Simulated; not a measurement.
Geometry (Å), basis def2-TZVP:
```xyz
2

Hg     0.00000     0.00000    -1.03540
I      0.00000     0.00000     1.56286
```

Output of a run of the program:

```
WARN dft: RAYON_NUM_THREADS=1 ignored (pool sized by the plan → 1); use --threads N
Functional definition: PBE
integrals: 0.03 GiB planned
757 factors; their error is unknown
mean field: 0.21 GiB planned
mean field evaluation 1: about -12261.7158 eV, gradient 5.1e1 eV
mean field evaluation 2: about -12139.4581 eV, gradient 1.7e2 eV
mean field evaluation 4: about -12269.9124 eV, gradient 1.3e1 eV
mean field evaluation 8: about -12270.3497 eV, gradient 1.2e-1 eV
mean field evaluation 16: about -12270.3385 eV, gradient 1.1e-4 eV
mean field evaluation 32: about -12269.1982 eV, gradient 1.7e1 eV
mean field -12270.33846056 eV, -450.9266212915 hartree, gradient 2.1e-5 eV, S^2 0.000000; 3 other end points of the search recorded, 0 dependent functions left out
the calculation of the forces begins
reference -12270.33849532 eV, -450.9266225687 hartree; 22, 22 occupied and 71, 71 virtual orbitals, 757 factors
relax step   1: F+E_penalty+E_count = -12270.33846056 eV  Δ(F+E_penalty+E_count) = +0.000e0 eV  max|allowed force component| = 1.401e-1 eV/Å  Δτ_max = 0.0000 Å  (88 SCF iters, accepted)
these checks for a lower state are left out or cut short: starts, cluster_reference, orbital_swaps, neighbouring_geometries, increment
integrals: 0.03 GiB planned
757 factors; their error is unknown
mean field: 0.21 GiB planned
mean field -12270.33942815 eV, -450.9266568498 hartree, gradient 1.9e-5 eV, S^2 0.000000; 0 other end points of the search recorded, 0 dependent functions left out
the calculation of the forces begins
reference -12270.33946289 eV, -450.9266581262 hartree; 22, 22 occupied and 71, 71 virtual orbitals, 757 factors
relax step   2: F+E_penalty+E_count = -12270.33942815 eV  Δ(F+E_penalty+E_count) = -9.676e-4 eV  max|allowed force component| = 4.843e-2 eV/Å  Δτ_max = 0.0102 Å  (33 SCF iters, accepted)
these checks for a lower state are left out or cut short: starts, cluster_reference, orbital_swaps, neighbouring_geometries, increment
integrals: 0.03 GiB planned
757 factors; their error is unknown
mean field: 0.21 GiB planned
mean field -12270.33955078 eV, -450.9266613563 hartree, gradient 2.0e-5 eV, S^2 0.000000; 0 other end points of the search recorded, 0 dependent functions left out
the calculation of the forces begins
reference -12270.33958552 eV, -450.9266626329 hartree; 22, 22 occupied and 71, 71 virtual orbitals, 757 factors
relax step   3: F+E_penalty+E_count = -12270.33955078 eV  Δ(F+E_penalty+E_count) = -1.226e-4 eV  max|allowed force component| = 1.669e-3 eV/Å  Δτ_max = 0.0026 Å  (32 SCF iters, accepted)
integrals: 0.03 GiB planned
757 factors; their error is unknown
mean field: 0.21 GiB planned
mean field evaluation 64: about -12270.3495 eV, gradient 1.0e0 eV
mean field -12270.33955078 eV, -450.9266613563 hartree, gradient 1.9e-5 eV, S^2 0.000000; 4 other end points of the search recorded, 0 dependent functions left out
the calculation of the forces begins
reference -12270.33958552 eV, -450.9266626329 hartree; 22, 22 occupied and 71, 71 virtual orbitals, 757 factors
Total energy: -12270.33958552 eV, -450.9266626329 hartree
Atom 0 at    -0.000000    -0.000000    -1.027783 Å, force     0.000000    -0.000000     0.001669 eV/Å
Atom 1 at     0.000000     0.000000     1.555249 Å, force    -0.000000     0.000000    -0.001669 eV/Å
Dipole moment:     0.000000    -0.000000    -0.401857 e Å
```

Problem. Write an input that produces this run.

Solution. This is not unique; one that fits is 
Input:
```yaml
crystal:
  periodic: [false, false, false]
  atoms:
    - {symbol: Hg, position_ang: [-0.00000000, -0.00000000, -1.03539580]}
    - {symbol: I, position_ang: [0.00000000, 0.00000000, 1.56286159]}
basis:
  gaussian:
    orbitals: def2-TZVP
hamiltonian:
  xc: {name: PBE}
total_charge: 1
relax: {f_tol: 0.003, max_steps: 100}
```
